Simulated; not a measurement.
C$_{5}$H$_{14}$Cl$_{2}$O$_{2}$Si$_{2}$ (`CO[Si](C)(C)C[Si](Cl)(Cl)OC`). The species carries charge 0 and has multiplicity 1.

Cartesian coordinates in Å:
```
C 3.011 0.737 0.018
O 1.861 0.543 0.800
Si 0.333 0.956 0.349
C 0.243 2.773 -0.079
C -0.748 0.545 1.803
C -0.191 -0.012 -1.184
Si -0.202 -1.850 -1.105
Cl -0.998 -2.594 -2.854
Cl 1.684 -2.596 -0.909
O -1.048 -2.458 0.140
C -2.453 -2.455 0.271
H 2.969 0.164 -0.915
H 3.876 0.391 0.586
H 3.162 1.795 -0.226
H 0.561 3.387 0.768
H -0.780 3.060 -0.337
H 0.878 3.021 -0.933
H -1.797 0.769 1.593
H -0.665 -0.513 2.058
H -0.448 1.132 2.675
H 0.440 0.283 -2.030
H -1.209 0.304 -1.446
H -2.706 -3.019 1.169
H -2.931 -2.928 -0.592
H -2.840 -1.436 0.379
```

Task: Give the diagnostics of a CCSD(T)/def2-TZVPP run (frozen core). (Best estimate.)

Result: the program gave: T1 = 0.0105, largest single amplitude 0.008, largest double 0.009, (T) share of the correlation energy 3.9 %, 8 CCSD cycles. The RHF solution is stable towards an unrestricted one. T1 lies under the customary mark of 0.02 for closed shells.
